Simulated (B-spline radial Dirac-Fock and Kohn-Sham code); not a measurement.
Characteristic X-ray lines: Fm⁴⁶⁺

System: Fm⁴⁶⁺ in the configuration [Kr] 4d10 4f8.

These are calculated numbers from a radial atomic solver; the model is relaxed Dirac-Fock hole states (ΔSCF) with Breit and QED corrections and a finite nucleus. A line energy is the difference of two single-hole energies; the list is a selection of electric-dipole transitions between resolved j subshells. Electron correlation is not included.

```csv
line,energy (keV),wavelength (Å)
K-N3,140.780,0.088070
K-N2,140.368,0.088328
K-M3,136.578,0.090779
K-M2,135.193,0.091709
K-L3,121.073,0.10240
K-L2,115.294,0.10754
L1-N3,26.425,0.46919
L1-N2,26.013,0.47662
L2-N4,25.793,0.48069
L2-N1,24.877,0.49840
L1-M3,22.223,0.55791
L2-M4,21.931,0.56534
L1-M2,20.838,0.59498
L3-N5,20.090,0.61714
L3-N4,20.014,0.61949
L2-M1,19.474,0.63668
L3-N1,19.098,0.64921
L3-M5,16.416,0.75527
L3-M4,16.152,0.76760
L3-M1,13.695,0.90534
M3-N5,4.5856,2.7038
M5-N3,3.2907,3.7677
M4-N2,3.1428,3.9451
```
